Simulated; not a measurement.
Ionisation of neutral thorium, [Rn] 6d2 7s2, to [Rn] 6d1 7s2 as the strength of local exchange is varied. All-electron calculation, scalar-relativistic Kohn-Sham, Slater X-alpha exchange (alpha = 2/3 is LDA exchange), no correlation, spin-unpolarised, spherical densities, point nucleus. Program: a radial shooting solver on a logarithmic mesh with Libxc functionals.

[
 {"alpha": "0.63", "E(Th) (hartree)": "-26400.9100", "exchange (hartree)": "-406.5615", "IE (eV)": "5.005", "-e of the level emptied (eV)": "2.019 (6d)", "<r> of it (bohr)": "3.284"},
 {"alpha": "0.647", "E(Th) (hartree)": "-26411.9665", "exchange (hartree)": "-417.7062", "IE (eV)": "5.135", "-e of the level emptied (eV)": "2.125 (6d)", "<r> of it (bohr)": "3.258"},
 {"alpha": "0.667", "E(Th) (hartree)": "-26424.9801", "exchange (hartree)": "-430.8293", "IE (eV)": "5.291", "-e of the level emptied (eV)": "2.252 (6d)", "<r> of it (bohr)": "3.229"},
 {"alpha": "0.873", "E(Th) (hartree)": "-26559.3918", "exchange (hartree)": "-566.7315", "IE (eV)": "7.020", "-e of the level emptied (eV)": "3.706 (6d)", "<r> of it (bohr)": "2.973"},
 {"alpha": "0.88", "E(Th) (hartree)": "-26563.9711", "exchange (hartree)": "-571.3730", "IE (eV)": "7.082", "-e of the level emptied (eV)": "3.760 (6d)", "<r> of it (bohr)": "2.966"},
 {"alpha": "0.919", "E(Th) (hartree)": "-26589.4986", "exchange (hartree)": "-597.2613", "IE (eV)": "7.435", "-e of the level emptied (eV)": "4.065 (6d)", "<r> of it (bohr)": "2.925"},
 {"alpha": "0.985", "E(Th) (hartree)": "-26632.7542", "exchange (hartree)": "-641.1815", "IE (eV)": "8.050", "-e of the level emptied (eV)": "4.601 (6d)", "<r> of it (bohr)": "2.860"},
 {"alpha": "1.034", "E(Th) (hartree)": "-26664.9131", "exchange (hartree)": "-673.8776", "IE (eV)": "8.520", "-e of the level emptied (eV)": "5.015 (6d)", "<r> of it (bohr)": "2.815"}
]

NIST Atomic Spectra Database: 6.307 eV (measured). The Delta-SCF value meets it near alpha = 0.79. Spin polarisation and multiplet splitting are left out, so open shells lie too high by an amount that depends on their filling. Spin-orbit splitting is averaged out at the scalar-relativistic level.

Beside tabulated values, note that spin-unpolarised runs miss the spin-polarisation part of the exchange energy of open shells, and scalar-relativistic runs lack spin-orbit coupling.

Time and hardware: 16 timed runs behind this took 0.16 to 0.2 s of wall time each (median 0.18 s), on one thread (processor not recorded).
